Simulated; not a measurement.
Polarisability of the argon ion Ar2+, [Ne] 3s2 3p4, at imaginary frequency. Calculated with a radial shooting solver on a logarithmic mesh with Libxc functionals: non-relativistic Kohn-Sham, LDA (Slater exchange, VWN5 correlation), spin-polarised, spherical densities, point nucleus; open shells are filled with parallel spins first. Response by self-consistent Sternheimer equations with the Hartree and adiabatic LDA kernel.

| w (hartree) | alpha1(iw) (bohr^3) |
|---|---|
| 0.00266 | 4.838 |
| 0.0143 | 4.837 |
| 0.0360 | 4.831 |
| 0.0697 | 4.811 |
| 0.118 | 4.760 |
| 0.186 | 4.649 |
| 0.280 | 4.432 |
| 0.413 | 4.041 |
| 0.605 | 3.418 |
| 0.892 | 2.573 |
| 1.35 | 1.654 |
| 2.12 | 0.8842 |
| 3.59 | 0.3893 |
| 6.94 | 0.1378 |
| 17.5 | 0.03242 |

Static values: alpha1 = 4.838 bohr^3 (0.7169 angstrom^3; uncoupled 7.844). C6 = 16.96, triple-dipole C9 = 60.36 atomic units. One-pole (London) frequency 4 C6 / (3 alpha1^2) = 0.966 hartree, against 1.258 for minus the highest occupied eigenvalue. The dipole shielding factor is 0.889, as the force sum rule N/Z = 0.889 demands.

Run time: the run behind this took 0.52 s of wall time on one thread (processor not recorded).
